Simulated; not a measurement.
A set of 12 reactions (carbene extrusion), with CCSD(T)/CBS values in kJ/mol:

```tsv
reaction	ΔE
`O[CH2][Ga]([F])[Cl]` → `[CH2]` (triplet) + `[OH][Ga]([F])[Cl]`	312.5
`CB1B[SiH2]1` → `B1B[SiH2]1` + `[CH2]` (triplet)	484.0
`BN[SiH](C)Cl` → `BN[SiH2]Cl` + `[CH2]` (triplet)	489.0
`CCC1CCCCC1` → `CC1CCCCC1` + `[CH2]` (triplet)	433.8
`C[S][Al]([CH3])[F]` → `[CH2]` (triplet) + `[CH3][Al]([F])[SH]`	413.0
`C[Si](C)(F)[SeH]` → `[CH2]` (triplet) + `C[SiH](F)[SeH]`	484.4
`CC[Si]N` → `[CH2]` (triplet) + `C[Si]N`	425.2
`CNB(C)C` → `[CH2]` (triplet) + `CB(C)N`	399.0
`CC1(C)COC1` → `CC1COC1` + `[CH2]` (triplet)	448.1
`[SiH3]CC(Cl)Cl` → `[SiH3]C(Cl)Cl` + `[CH2]` (triplet)	453.1
`CB(O)CO` → `[CH2]` (triplet) + `CB(O)O`	250.7
`CC=C=C(O)Cl` → `[CH2]` (triplet) + `C=C=C(O)Cl`	448.0
```

Computed with an electronic-structure code on PBE0-D4/def2-TZVP structures; ΔE is electronic, products minus reactants. CBS: MP2 limit from def2 TZ/QZ plus the TZ coupled-cluster correction, frozen cores. This one scheme is used for every species. DFT in def2-TZVPP. Triplets are unrestricted, without spin–orbit coupling. For Ga, Se outer-core shells are correlated without core-valence functions, which leaves a few kJ/mol of doubt a bond. Scalar relativity is left out up to krypton. One conformer a species, not always the lowest.

(1) Give the mean, mean absolute and largest difference (level minus CCSD(T)/CBS, kJ/mol) for: PBE-D4, r2SCAN-D4, PBE0-D4, ωB97X-V, PBE, r2SCAN, PBE0, HF/def2-TZVPP, SCS-MP2/def2-TZVPP, CCSD(T)/def2-TZVPP, HF/def2-QZVPP, SCS-MP2/def2-QZVPP, MP2/CBS(def2), CCSD/CBS(def2). (Estimate.)

The largest T1 diagnostic in the set is 0.015, for `CB1B[SiH2]1` (customary mark 0.02).

CCSD(T)/CBS is a level of theory with its own doubt, and the functionals carry their triple-zeta basis error, so these figures describe this set and don't rank the functionals.

Results:

(1) Computed: 
```
             level    mean  mean absolute  largest
            PBE-D4     9.0            9.0     23.4
         r2SCAN-D4   -21.1           21.1    -24.9
           PBE0-D4    -0.5            2.9      7.4
           ωB97X-V    11.2           11.2     17.3
               PBE     1.8            4.9     17.5
            r2SCAN   -23.2           23.2    -27.5
              PBE0    -6.7            7.1    -13.6
     HF/def2-TZVPP  -150.0          150.0   -155.2
SCS-MP2/def2-TZVPP     0.7            2.4     -8.3
CCSD(T)/def2-TZVPP   -11.6           11.6    -16.2
     HF/def2-QZVPP  -150.2          150.2   -156.3
SCS-MP2/def2-QZVPP     8.5            8.5     12.1
     MP2/CBS(def2)    12.4           12.4     16.4
    CCSD/CBS(def2)   -11.6           11.6    -12.4
```

Wall times of runs on species here (3 to 24 atoms): PBE-D4/def2-TZVPP single point (25 runs), 0.5 to 15 s each on 2 to 5 threads, plus one NVIDIA H100 GPU for 4 of the runs; CCSD(T)/def2-QZVPP single point (2 runs), 5.5 to 10 s each on 2 threads, plus one NVIDIA H100 GPU for one of the runs; MP2/def2-QZVPP single point (23 runs), 4.8 to 48 s each on 2 to 5 threads, plus one NVIDIA H100 GPU for 4 of the runs; PBE0-D4/def2-TZVP vibrational analysis (18 runs), 1.9 s to 4.5 min each on 2 to 4 threads, plus one NVIDIA H100 GPU for 2 of the runs. They ran on various AMD EPYC, Arm Neoverse and Intel Xeon processors (where recorded). Some hosts and some GPUs were shared with other jobs. The program was a development build.
